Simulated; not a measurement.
Polarisabilities and homonuclear dispersion coefficients (atomic units). All-electron calculation, scalar-relativistic Kohn-Sham, LB94 model potential, spin-unpolarised, spherical densities, finite nucleus; Fermi nuclear charge, rms radius of each element as measured or else 0.836 A^(1/3) + 0.57 fm. Program: a radial shooting solver on a logarithmic mesh with Libxc functionals. Response by self-consistent Sternheimer equations with the Hartree and adiabatic LDA kernel, the relativistic mass of each level held fixed and spin-orbit coupling left out. For heavy and open-shell atoms this level of theory can miss by tens of per cent. "Uncoupled" leaves out the induced potential. Quadrupole and octupole values are given only where no p, d or f shell is open.

species,configuration,alpha1 (bohr^3),"alpha1, uncoupled",alpha2 (bohr^5),alpha3 (bohr^7),C6,C8,recommended alpha1
Hf,[Xe] 4f14 5d2 6s2,73.83,144.1,-,-,877.7,-,103 +/- 6
Hs,[Rn] 5f14 6d6 7s2,38.76,81.54,-,-,469.0,-,36 +/- 4
Rb+,[Kr],9.321,14.67,36.85,311.7,56.51,1229,-
Fe3+,[Ar] 3d5,1.900,2.397,-,-,4.698,-,-
Nb,[Kr] 4d4 5s1,70.05,123.8,-,-,710.6,-,98 +/- 8
Nd+,[Xe] 4f4 6s1,62.34,100.0,-,-,531.5,-,-
Sm3+,[Xe] 4f5,6.247,11.47,-,-,36.10,-,-
Er,[Xe] 4f12 6s2,104.7,185.9,-,-,1317,-,150 +/- 10
Cl+,[Ne] 3s2 3p4,8.845,14.03,-,-,42.04,-,-

Recommended values: Schwerdtfeger and Nagle, table of static dipole polarisabilities (2023 update), measured or computed.

Beside tabulated values, note that spin-unpolarised runs miss the spin-polarisation part of the exchange energy of open shells.

Timing: 9 timed runs behind this took 0.29 to 1.4 s of wall time each (median 0.79 s), on one thread (processor not recorded).
